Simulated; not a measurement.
The numbers below are computed, except where a source is named.
Species: the niobium ion Nb3+. Configuration: [Kr] 4d1 5d1 (not the ground configuration). Code: a radial shooting solver on a logarithmic mesh with Libxc functionals. Model: Dirac Kohn-Sham, BLYP, spin-unpolarised, spherical densities, finite nucleus; open shells fill j = l - 1/2 first; Fermi nuclear charge, rms radius 4.324 fm.

Spin-orbit splittings of the eigenvalues, e(l+1/2) - e(l-1/2), with zeta = 2 splitting/(2l+1) and mean radii in bohr:

| shell | occ. | splitting (eV) | zeta (eV) | <r> j=l-1/2 | <r> j=l+1/2 |
|---|---|---|---|---|---|
| 2p | 6 | 95.83 | 63.89 | 0.1346 | 0.1391 |
| 3p | 6 | 15.54 | 10.36 | 0.4386 | 0.4491 |
| 3d | 10 | 2.895 | 1.158 | 0.4307 | 0.4342 |
| 4p | 6 | 2.278 | 1.519 | 1.237 | 1.264 |
| 4d | 1 | 0.2601 | 0.1040 | 1.635 | 1.645 |
| 5d | 1 | 0.05259 | 0.02104 | 4.149 | 4.164 |

Timing: the run behind this took 0.13 s of wall time on one thread (processor not recorded).
